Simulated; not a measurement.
Isolated molecules relaxed with PBE0-D4/def2-TZVP; ΔE leaves out vibrations. CCSD(T)/CBS adds triple-zeta CCSD(T) − MP2 to the extrapolated MP2 energy (def2 sets, frozen cores). This one scheme is used for every species. DFT in def2-TZVPP. One conformer a species, not always the lowest.

Reaction (silylene formation by 1,1-elimination): `[SiH3]NC[SiH2]Cl` → `CN[SiH3]` + `[SiH]Cl`

| species | B2PLYP energy (Eh) |
| --- | --- |
| `[SiH3]NC[SiH2]Cl` | -1136.52959 |
| `CN[SiH3]` | -386.40781 |
| `[SiH]Cl` | -750.05303 |

(1) Work out ΔE.

(2) What do rigid-rotor, harmonic-oscillator terms from PBE0-D4/def2-TZVP frequencies (298.15 K, 1 bar) make of the CCSD(T)/CBS value? (Best estimate.)

Largest T1 diagnostic among the species: 0.013.

## Answers

(1) ΔE = (-386.40781) + (-750.05303) − (-1136.52959) = 0.06875 Eh = +180.5 kJ/mol. CCSD(T)/CBS gives +190.9 kJ/mol.

(2) Computed: ΔZPE = -3.7 kJ/mol, ΔH = +189.8 kJ/mol, ΔS = 161 J/(mol·K), ΔG = +141.8 kJ/mol. Modes under 50 cm⁻¹ make the entropy rough.

From BLYP to BHLYP (50 % exact exchange), in def2-TZVPP and without D4, ΔE moves by +32.8 kJ/mol. In def2-TZVPP, CCSD(T) changes the Hartree–Fock value by +12.9 kJ/mol (the triples alone add +3.0 kJ/mol) and MP2 changes it by +31.5 kJ/mol.

Wall times of runs on species here (3 to 13 atoms): PBE0-D4/def2-TZVPP single point (3 runs), 0.91 to 5.5 s each; PBE0-D4/def2-TZVP vibrational analysis (3 runs), 11 s to 4.1 min each. They ran on 2 to 4 threads of Arm Neoverse V1 (where recorded). Some hosts were shared with other jobs. The program was a development build.
